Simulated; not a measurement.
PBE against B3LYP (VWN5) for ZnBr2, multiplicity 1. Each level is taken at its own relaxed geometries (where no basis is named, def2-TZVP; correlated levels with the program's default frozen cores; DFT functionals carry a dispersion term only where D3 is named).

The structure compared is the lowest at B3LYP (VWN5) among those that both levels reach and that pass the checks made (modes over 15 cm⁻¹, clear bonding, no singlet with degenerate open orbitals and, where defined, T1 under 0.022 for singlets or 0.03 for open shells and <S²> within 0.1 of the pure value). Its geometry at B3LYP (VWN5):

```xyz
3

Zn     0.0000     0.0000    -0.0003
Br     2.2440     0.0000     0.0001
Br    -2.2440     0.0000     0.0001
```
Charge 0, spin multiplicity 1.

```
quantity                                 PBE  B3LYP (VWN5)    MP2  PBE − B3LYP (VWN5)
-------------------------------------  -----  ------------  -----  ------------------
mean Br–Zn bond (Å)                    2.235         2.244  2.214              -0.009
highest mode (cm⁻¹)                      390           389    407                  +1
harmonic zero-point energy (kcal/mol)   1.09          1.08   1.13                0.00
```

The ab initio and DFT runs are restricted. MP2 started from a stationary point reached with B3LYP (VWN5)/def2-TZVP. Only some starts were tried; other isomers or loose complexes may lie lower. Modes are matched by rank, not by symmetry. 

B3LYP (VWN5) is itself an approximate functional, so these are differences between two approximations. Differences are taken before rounding.
Like structures have the same bonds, angles within 12° and torsions within 30°; open shells and d-metal species must also agree within 0.045 Å and 12 % in the top mode, and such a diatomic may not be both longer by over 0.015 Å and stiffer by over 3 % at one level, to screen out the grossest mismatches of electronic state.
MP2: Frozen core orbitals: 23, fewer than the noble-gas cores hold.
Bonds are judged by distance (1.2 times the sum of covalent radii, 1.32 for bridging hydrogen, 1.5 where pieces are held stiffly; atoms across a flat four-ring of two O, N, S or halogen bridges, and doubly bridged s-block atoms, are not joined).
